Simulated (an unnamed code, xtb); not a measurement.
## C2H5BCl2: 4 structures ranked

4 gas-phase structures of C2H5BCl2, from a drawn sample of its isomers (lower ones may exist). Each was relaxed with GFN2-xTB; where two conformers were screened, the lower at r2SCAN-D4/def2-SVP is listed:

A. `CB(Cl)CCl`, a singlet
B. `C[C@H](Cl)BCl`, a singlet
C. `ClBCCCl`, a singlet
D. `CCB(Cl)Cl`, a singlet

Task: Estimate their order in r2SCAN-D4/def2-SVP energy at these geometries, lowest first.

Result: Calculated order at r2SCAN-D4/def2-SVP: D (0.0), A (26.9), B (38.3), C (39.4) kcal/mol.

Energies above the lowest of each column, in kcal/mol; the last columns are at PBE0-D4/def2-SVP geometries and were run for some of them only (a dash: not run or not comparable):

```tsv
structure	GFN2-xTB	HF/STO-3G	r2SCAN-D4/def2-SVP	PBE0-D4/def2-SVP	CCSD(T)/def2-SVP + ΔMP2/def2-TZVPP
D	0.0	0.0	0.0	0.0	0.0
A	23.7	23.4	26.9	27.0	24.3
B	20.9	35.2	38.3	–	–
C	20.9	33.9	39.4	–	–
```

Every level run on D puts it lowest or level with the lowest. Flexible structures stand in one conformer each, not always the lowest. Frequencies (PBE0-D4/def2-SVP) were run for A, D alone. The ΔMP2 step shifts differences by up to 4.7 kcal/mol, which makes them less sure. ΔMP2 is the change of the MP2 energy from the smaller to the larger basis.

Over these structures GFN2-xTB departs from r2SCAN-D4/def2-SVP by 8.2 kcal/mol on average once a common shift is removed. The r2SCAN-D4/def2-SVP energy: about 1.6 s on a shared host (unnamed code).

Hardware used for the timed runs behind this: 2 threads of Arm Neoverse V2. The machines were shared, and the unnamed code was a development build.
